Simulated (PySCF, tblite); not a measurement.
Compound: C₄H₁₀B₃Cl.
Geometry (GFN2-xTB, Å), atoms numbered from 1 in this order:
```xyz
18
C4H10B3Cl angstrom
Cl     2.179    1.687    1.657
B      1.341    1.124    0.262
B     -0.066    1.739   -0.332
C     -1.426    0.959   -0.135
C     -1.383   -0.418    0.538
C     -0.521   -1.442   -0.243
B      0.997   -1.317    0.187
C      1.906   -0.194   -0.436
H     -0.145    2.709   -0.992
H     -2.091    1.603    0.452
H     -1.930    0.856   -1.101
H     -2.403   -0.804    0.614
H     -0.997   -0.318    1.555
H     -0.910   -2.439   -0.024
H     -0.684   -1.266   -1.308
H      1.412   -1.994    1.049
H      1.745   -0.129   -1.512
H      2.967   -0.350   -0.245
```

Jobs on this species (18 atoms, 66 electrons) with PySCF (density fitting). Hardware of each: one thread of an Arm Neoverse N1, no GPU, shared host. The host was shared with other jobs, so the times are rough.

Task: Rank these jobs by wall time, shortest first.
B. CAM-B3LYP/def2-SVPD; 8 singlets by full TDDFT, 3 Tamm–Dancoff triplets, polarisability, density and orbital grids written; 247 basis functions
C. PBE0/pcSseg-1; shieldings, ring-centre shieldings, charges and field gradients; 193 basis functions

Result: C (51 s), B (1.9 min).

All jobs:

```
 level and settings                                                                                                  work  basis functions  SCF cycles  wall time
      PBE0/pcSseg-1                                       shieldings, ring-centre shieldings, charges and field gradients              193          12       51 s
CAM-B3LYP/def2-SVPD  8 singlets by full TDDFT, 3 Tamm–Dancoff triplets, polarisability, density and orbital grids written              247          12    1.9 min
```
